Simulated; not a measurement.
A set of 12 reactions (hydrogenolysis), with CCSD(T)/CBS values in kJ/mol:

```tsv
reaction	ΔE
`[CH3][SbH][NH2]` + H₂ → `[CH3][SbH2]` + NH₃	-32.9
`O=CCOCO` + H₂ → `C=O` + `COCO`	-26.0
`OC(O)O[SiH3]` + H₂ → `OCO[SiH3]` + H₂O	-39.3
`OB(F)[SiH2]S` + H₂ → `[SiH3]S` + `OBF`	-42.5
`C[O][GaH][SeH]` + H₂ → `C[O][GaH2]` + H₂Se	92.0
`O[SiH2][SnH2][SiH3]` + H₂ → `[SiH3][SnH3]` + `O[SiH3]`	5.9
`O[SiH](O)C[SiH](O)F` + H₂ → `O[SiH2]O` + `C[SiH](O)F`	18.6
`BC(=O)N=C` + H₂ → `C=NC=O` + BH₃	-15.9
`[NH2][Ge][SH]` + H₂ → `[SH][GeH]` + NH₃	56.7
`BO[SiH](O)F` + H₂ → `BO[SiH2]F` + H₂O	98.4
`BC(=C)BO` + H₂ → `BO` + `BC=C`	1.9
`NCCS` + H₂ → `CCN` + H₂S	-64.1
```

Gas-phase electronic energies from the program, PBE0-D4/def2-TZVP geometries. CBS: MP2 limit from def2 TZ/QZ plus the TZ coupled-cluster correction, frozen cores. This one scheme is used for every species. DFT in def2-TZVPP. B3LYP here is the variant with VWN-RPA as its local correlation; programs differ in this. def2 core potentials past Kr. For Ga, Ge, Sb, Se, Sn outer-core shells are correlated without core-valence functions, which leaves a few kJ/mol of doubt a bond. Scalar relativity is left out up to krypton. One conformer a species, not always the lowest. Close contacts that the SMILES don't draw, and that count in the energies: O···B 1.66 Å in `BC(=O)N=C`.

Question: Give the mean, mean absolute and largest difference (level minus CCSD(T)/CBS, kJ/mol) for: PBE-D4, r2SCAN-D4, PBE0-D4, B3LYP-D4, ωB97X-V, PBE, r2SCAN, MP2/def2-TZVPP, SCS-MP2/def2-TZVPP, CCSD/def2-TZVPP, CCSD(T)/def2-TZVPP, MP2/def2-QZVPP, SCS-MP2/def2-QZVPP, CCSD/CBS(def2). (Best estimate.)

Answer: The calculation gave: 
```json
{"level": "PBE-D4", "mean": "7.0", "mean absolute": "8.5", "largest": "39.1"}
{"level": "r2SCAN-D4", "mean": "6.6", "mean absolute": "6.9", "largest": "28.3"}
{"level": "PBE0-D4", "mean": "1.8", "mean absolute": "5.1", "largest": "20.6"}
{"level": "B3LYP-D4", "mean": "0.0", "mean absolute": "2.6", "largest": "7.6"}
{"level": "ωB97X-V", "mean": "-1.0", "mean absolute": "3.8", "largest": "10.0"}
{"level": "PBE", "mean": "1.2", "mean absolute": "7.3", "largest": "35.6"}
{"level": "r2SCAN", "mean": "5.0", "mean absolute": "5.9", "largest": "27.3"}
{"level": "MP2/def2-TZVPP", "mean": "3.2", "mean absolute": "3.9", "largest": "8.8"}
{"level": "SCS-MP2/def2-TZVPP", "mean": "-3.6", "mean absolute": "4.5", "largest": "-11.0"}
{"level": "CCSD/def2-TZVPP", "mean": "-7.8", "mean absolute": "7.8", "largest": "-13.9"}
{"level": "CCSD(T)/def2-TZVPP", "mean": "-2.3", "mean absolute": "3.2", "largest": "-8.5"}
{"level": "MP2/def2-QZVPP", "mean": "4.4", "mean absolute": "4.7", "largest": "10.8"}
{"level": "SCS-MP2/def2-QZVPP", "mean": "-2.6", "mean absolute": "3.9", "largest": "-8.7"}
{"level": "CCSD/CBS(def2)", "mean": "-5.4", "mean absolute": "5.4", "largest": "-11.1"}
```

The largest T1 diagnostic in the set is 0.018, for `BC(=O)N=C` (customary mark 0.02).

CCSD(T)/CBS is a level of theory with its own doubt, and the functionals carry their triple-zeta basis error, so these figures describe this set and don't rank the functionals.

Wall-clock times of runs on species here (2 to 14 atoms): PBE-D4/def2-TZVPP single point (35 runs), 0.1 to 3.9 s each on 2 to 4 threads, plus one NVIDIA H100 GPU for one of the runs; B3LYP-D4/def2-TZVPP single point (35 runs), 0.1 to 8 s each on 2 to 4 threads, plus one NVIDIA H100 GPU for one of the runs; wB97X-V/def2-TZVPP single point (35 runs), 0.15 to 14 s each on 2 to 4 threads, plus one NVIDIA H100 GPU for one of the runs; CCSD(T)/def2-QZVPP single point (11 runs), 0.15 to 80 s each on 2 threads, plus one NVIDIA H100 GPU for one of the runs; MP2/def2-QZVPP single point (24 runs), 4.3 to 40 s each on 2 to 4 threads, plus one NVIDIA H100 GPU for one of the runs; PBE0-D4/def2-TZVP vibrational analysis (29 runs), 0.15 s to 2.7 min each on 2 to 4 threads. They ran on various AMD EPYC, Arm Neoverse and Intel Xeon processors (where recorded). Some hosts and some GPUs were shared, and the program was a development build.
